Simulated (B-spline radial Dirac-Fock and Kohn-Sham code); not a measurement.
**Binding energies of Fm³⁷⁺ at several levels of theory**

System: Fm³⁷⁺, configuration 1s2 2s2 2p6 3s2 3p6 3d10 4s2 4p6 4d10 4f14 5s2 5p1.

The density-functional columns are spherical, spin-unpolarised Dirac-Kohn-Sham results without Breit or QED terms: −ε is minus the orbital energy of the initial state and ΔSCF the difference of two total energies. The reference in the last column comes from ΔSCF Dirac-Fock with Breit, self-energy and vacuum polarisation, finite nucleus, configuration average. All numbers are from a radial finite-basis atomic code, in eV; a selection of levels is shown. For the 1s level of heavy atoms much of the gap between ΔSCF and the reference is the Breit and QED part, -991.1 eV here; for other levels the error of the functional can be larger.

| level | LDA −ε | LDA ΔSCF | Dirac-Fock |
| --- | --- | --- | --- |
| K (1s) | 143297.0 | 144207.1 | 143208.2 |
| L1 (2s) | 28653.5 | 28846.8 | 28855.5 |
| L2 (2p1/2) | 27806.2 | 28057.3 | 27915.3 |
| L3 (2p3/2) | 21961.3 | 22149.1 | 22135.9 |
| M1 (3s) | 8310.8 | 8381.2 | 8453.3 |
| M2 (3p1/2) | 7913.3 | 7989.1 | 8025.7 |
| M3 (3p3/2) | 6532.0 | 6597.0 | 6648.9 |
| M4 (3d3/2) | 5904.0 | 5979.9 | 5995.4 |
| M5 (3d5/2) | 5637.6 | 5710.2 | 5733.3 |
| N1 (4s) | 3059.2 | 3097.1 | 3145.7 |
| N2 (4p1/2) | 2873.1 | 2911.4 | 2945.8 |
| N3 (4p3/2) | 2487.9 | 2522.7 | 2559.8 |
| N4 (4d3/2) | 2193.0 | 2228.5 | 2249.1 |
| N5 (4d5/2) | 2123.3 | 2157.8 | 2179.4 |
| N6 (4f5/2) | 1736.7 | 1773.4 | 1773.2 |
| N7 (4f7/2) | 1716.7 | 1752.9 | 1754.0 |
| O1 (5s) | 1501.2 | 1523.0 | 1511.0 |
| O2,3 (5p) | 1331.3 | 1351.4 | 1345.5 |

Values without a named source are computed, but for edge energies of neutral atoms, which are taken from tables.
